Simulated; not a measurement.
Program: an electronic-structure code. Geometries: PBE0-D4/def2-TZVP. ΔE: electronic, gas phase. CCSD(T)/CBS is the MP2 limit (def2-TZVPP, def2-QZVPP) plus CCSD(T) − MP2 in def2-TZVPP, frozen cores. This one scheme is used for every species. Functionals use def2-TZVPP. B3LYP here is the variant with VWN-RPA as its local correlation; programs differ in this. Each species was taken in one conformer, which may not be the lowest.

Reaction (ligand exchange at the Si–F bond): `O=CO[SiH2]F` + NH₃ → `N[SiH2]OC=O` + H–F

```tsv
species	B3LYP-D4 energy (Eh)
`O=CO[SiH2]F`	-579.97439
NH₃	-56.58929
`N[SiH2]OC=O`	-536.04029
H–F	-100.49283
```

**Question.** Work out ΔE.

**Answer.** ΔE = (-536.04029) + (-100.49283) − (-579.97439) − (-56.58929) = 0.03056 Eh = +19.2 kcal/mol. CCSD(T)/CBS gives +18.5 kcal/mol.

Largest T1 diagnostic among the species: 0.015.

The D4 term adds −1.1 kcal/mol with B3LYP and −0.6 kcal/mol with PBE0; it sums over pairs of atoms, weighted by their polarisabilities, and B3LYP, whose exchange is more repulsive, gets the larger term. In def2-TZVPP, CCSD(T) changes the Hartree–Fock value by −3.2 kcal/mol (the triples alone add −0.4 kcal/mol) and MP2 changes it by −3.7 kcal/mol.

Wall-clock times of runs on species here (2 to 10 atoms): PBE0-D4/def2-TZVPP single point (4 runs), 0.15 to 2.6 s each; CCSD(T)/def2-TZVPP single point (4 runs), 0.25 to 96 s each. They ran on 2 to 4 threads of various AMD EPYC, Arm Neoverse and Intel Xeon processors (where recorded). Some hosts were shared, and the program was a development build.
